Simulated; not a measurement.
Pulling on the Al1–H4 bond in Al2Br2H4 (SMILES [AlH2][Br].[AlH2][Br]) (multiplicity 1 held, fragments rigid). Energies count from the point at 1.566 Å.
Geometry at that point (charge 0, multiplicity 1):
```xyz
8

Al     1.712     0.013    -0.009
Al    -1.712    -0.013    -0.012
Br    -0.014     1.798    -0.005
H      2.419     0.027     1.389
H      2.394     0.010    -1.419
Br     0.014    -1.798     0.015
H     -2.421    -0.011     1.384
H     -2.391    -0.027    -1.424
```

Unrestricted levels (U-) break spin symmetry where that is lower. Active spaces are followed from a long bond inwards. Levels need not reach the same state.

Cores are frozen in the correlated methods. Filled d and f shells under p-block atoms count as core.

Codes used: the program. Each number belongs to the level named beside it.

Energies in kJ/mol.

| R (Å) | U-HF/def2-SVP | U-SCS-MP2/def2-SVP | U-CCSD/def2-SVP | FIC-MRCISD+Q on CASSCF(2,2)/def2-SVP |
|---|---|---|---|---|
| 1.253 | 112 | 110 | 109 | 110 |
| 1.410 | 22 | 22 | 22 | 22 |
| 1.566 | 0 | 0 | 0 | 0 |
| 1.723 | 15 | 15 | 14 | 14 |
| 1.880 | 50 | 49 | 47 | 46 |
| 2.115 | 119 | 115 | 109 | 107 |
| 2.349 | 192 | 196 | 174 | 170 |
| 2.741 | 258 | 306 | 265 | 255 |
| 3.133 | 282 | 341 | 325 | 311 |
| 3.602 | 291 | 355 | 354 | 344 |
| 4.229 | 294 | 359 | 361 | 359 |
| 5.012 | 295 | 360 | 362 | 362 |

Doubts at one or more of the structures used: a spin-contaminated determinant (U-HF/def2-SVP, U-SCS-MP2/def2-SVP, U-CCSD/def2-SVP); T1 above 0.05 (U-CCSD/def2-SVP).
